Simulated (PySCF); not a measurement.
An unknown is described by computed data only.

Formula: C5H14OSi2.

| Item | Value |
| --- | --- |
| Valence photoelectron | vertical ionisation energy: 8.57 eV [ΔSCF CAM-B3LYP/def2-SVPD] |
| Rotational structure | rotational constants A, B, C: 2.632, 0.668, 0.568 GHz [PBE0-D3(BJ)/def2-SVP] |
| UV, first state | lowest singlet excitation: 5.93 eV (209 nm, f = 0.000) [TDDFT CAM-B3LYP/def2-SVPD] |
| 13C NMR | chemical shifts (computed TMS as zero) by class: 20.2 (1 C), 19.6 (1 C), 16.0 (1 C), -0.5 (2 C) ppm [GIAO KT2/pcSseg-1] |
| 1H NMR | chemical shifts (computed TMS as zero) by class: 5.09 (3 H), 1.27 (2 H), 1.07 (3 H), 1.03 (2 H), 1.03 (2 H), 0.51 (2 H) ppm [GIAO KT2/pcSseg-1] |
| Polarisability | 113.2 au [CAM-B3LYP/def2-SVPD] |
| UV, strongest line | among the 10 lowest singlet transitions: S4 at 6.92 eV (179 nm, f = 0.078) [TDDFT CAM-B3LYP/def2-SVPD] |
| Dipole | 0.79 D [CAM-B3LYP/def2-SVPD] |

Electronic properties: PySCF, gas phase, density fitting. Levels stand in brackets. Isolated species at its PBE0-D3(BJ)/def2-SVP geometry (one conformer only). NMR classes are plain means over equivalent atoms (diastereotopic ones count apart unless rotation or inversion swaps them), as if these changed places fast.

**Question.** What is the compound? Reason from the data.

**Answer.** Numbering: `[CH3:1][CH2:2][CH2:3][Si:4]1([O:5][SiH3:6])[CH2:7][CH2:8]1`. Its formula, C5H14OSi2, gives 1 degree of unsaturation: 1 ring and 0 π bonds in the structure found. 5 carbons fall into 4 classes; from least to most shielded: methyl carbon [C1] (20.2 ppm), chain CH2 carbon [C2] (19.6 ppm), chain sp3 carbon bound to silicon [C3] (16.0 ppm), ring sp3 carbon bound to silicon [C7/C8] (-0.5 ppm, 2 C). Hydrogen classes from least to most shielded: 3 H on an oxygen-bound silicon, Si6 (5.09 ppm), 2 H on an sp3 carbon bound to silicon, C3 (1.27 ppm), 3 H on a methyl carbon, C1 (1.07 ppm), 2 H on a chain CH2 carbon, C2 (1.03 ppm), 2 H on 2 like atoms (sp3 carbon bound to silicon), C7/C8 (1.03 ppm), 2 H on 2 like atoms (sp3 carbon bound to silicon), C7/C8 (0.51 ppm). The first electron is taken from the HOMO, whose largest Löwdin shares are 0.26 on each of 2 atoms of one kind (sp3 carbon bound to silicon), 0.23 on an oxygen-bound silicon and 0.08 on the siloxane oxygen. By its constants the optimised geometry is an asymmetric top. Structure: `CCC[Si]1(O[SiH3])CC1`. Computed isomers that give other values at the same levels: `CCO[Si@H](C)/C=C\[SiH3]` (13C chemical shifts (computed TMS as zero) by class: 150.3 (1 C), 140.5 (1 C), 64.3 (1 C), 20.3 (1 C), -0.7 (1 C) ppm); `CCO[Si@@H](C)/C=C/[SiH3]` (13C chemical shifts (computed TMS as zero) by class: 151.5 (1 C), 139.0 (1 C), 63.7 (1 C), 20.5 (1 C), -6.3 (1 C) ppm); `C=CC[Si](C)(C)O[SiH3]` (13C chemical shifts (computed TMS as zero) by class: 132.7 (1 C), 114.1 (1 C), 30.6 (1 C), -0.2 (2 C) ppm). The assignments are read from this structure; whether some other isomer fits the data as well wasn't checked.

Conformer computed: `[CH3:1][CH2:2][CH2:3][Si:4]1([O:5][SiH3:6])[CH2:7][CH2:8]1`: C1–C2–C3–Si4 180°, C2–C3–Si4–O5 -179°, C3–Si4–O5–Si6 -175°.

Wall-clock times with 22 atoms in the input: KT2/pcSseg-1 NMR shielding (4 runs), 95 s to 1.7 min each; PBE0-D3(BJ)/def2-SVP geometry optimisation, 5 min; TDDFT CAM-B3LYP/def2-SVPD, 6.8 min. They ran on one thread of Arm Neoverse N1. Each time covers all that its run computed. The hosts were shared with other jobs, which can slow a run.
